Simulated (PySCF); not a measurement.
Spectra and structures to be paired. Computed, not measured: TDDFT B3LYP/def2-SVPD, vertical, gas phase, core orbitals frozen in the response (PySCF 2.14.0, density-fitted response routines). Geometries: GFN2-xTB; one conformer of each isolated species. Triplets are in the Tamm–Dancoff approximation. Ions are computed without counter-ions or solvent.

A. `c1(c(cccc1)[CH2+])F`
B. `C#CCS[SiH2]SC`
C. `CC[C@H](C)Cl`
D. `C=C[C@@H]1CC[SiH2]N1`
E. `COC[C@@H](CF)C`

Lowest singlet levels (six at most, fewer where fewer were computed) with oscillator strengths:

1. 2.84 eV (f 0.029); 4.73 eV (f 0.000); 4.78 eV (f 0.308); 5.24 eV (f 0.000); 5.96 eV (f 0.088); 6.22 eV (f 0.000); T1 1.89 eV
2. 6.81 eV (f 0.028); 7.44 eV (f 0.001); 7.76 eV (f 0.022); 7.80 eV (f 0.012); 7.82 eV (f 0.002); 8.28 eV (f 0.021); T1 6.66 eV
3. 7.24 eV (f 0.002); 7.28 eV (f 0.002); 7.67 eV (f 0.032); 7.70 eV (f 0.033); 8.30 eV (f 0.010); 8.32 eV (f 0.008); T1 6.62 eV
4. 5.05 eV (f 0.004); 5.08 eV (f 0.002); 5.31 eV (f 0.000); 5.55 eV (f 0.016); 5.90 eV (f 0.002); 6.01 eV (f 0.011); T1 4.59 eV
5. 5.46 eV (f 0.030); 5.80 eV (f 0.008); 6.01 eV (f 0.015); 6.53 eV (f 0.006); 6.76 eV (f 0.005); 6.79 eV (f 0.005); T1 4.51 eV

Question: Match each spectrum to its molecule.

Answer: 1 = A, 2 = E, 3 = C, 4 = B, 5 = D.
- A: S1 at 2.84 eV, HOMO→LUMO (98%); Löwdin shares by element: HOMO carbon 75% or more (atoms not listed hold the other 25%); LUMO carbon 71% or more (atoms not listed hold the other 29%); HOMO -12.65 and LUMO -9.21 eV; point group Cs, 3 of its 6 listed states under f = 0.0005.
- B: S1 at 5.05 eV, HOMO→LUMO (79%), HOMO-1→LUMO (9%); Löwdin shares by element: HOMO sulfur 70% or more, carbon 10% or more, silicon 8%; LUMO sulfur 39%, silicon 16%, carbon 13% or more (atoms not listed hold the other 31%); HOMO -6.69 and LUMO -0.71 eV.
- C: S1 at 7.24 eV, HOMO→LUMO+1 (70%), HOMO→LUMO (28%); Löwdin shares by element: HOMO chlorine 76%, carbon 16% or more; LUMO carbon 36% or more, chlorine 16% (atoms not listed hold the other 48%); HOMO -8.06 and LUMO 0.43 eV.
- D: S1 at 5.46 eV, HOMO→LUMO (94%); Löwdin shares by element: HOMO nitrogen 53%, carbon 16% or more, silicon 9% (atoms not listed hold the other 22%); LUMO carbon 54% or more, silicon 7%, hydrogen 5% or more (atoms not listed hold the other 34%); HOMO -6.42 and LUMO -0.05 eV.
- E: S1 at 6.81 eV, HOMO→LUMO (96%); Löwdin shares by element: HOMO oxygen 60%, carbon 19% or more, hydrogen 5% or more (atoms not listed hold the other 17%); LUMO carbon 35% or more, hydrogen 17% or more (atoms not listed hold the other 47%); HOMO -7.45 and LUMO 0.36 eV.

Time and hardware: 5 timed runs behind this (TDDFT B3LYP/def2-SVPD; inputs of 14 to 18 atoms) needed 18 to 97 s of wall time each (median 75 s), on one thread of Arm Neoverse N1 or Intel Xeon at 2.5 GHz (where recorded). Some hosts were shared with other jobs.
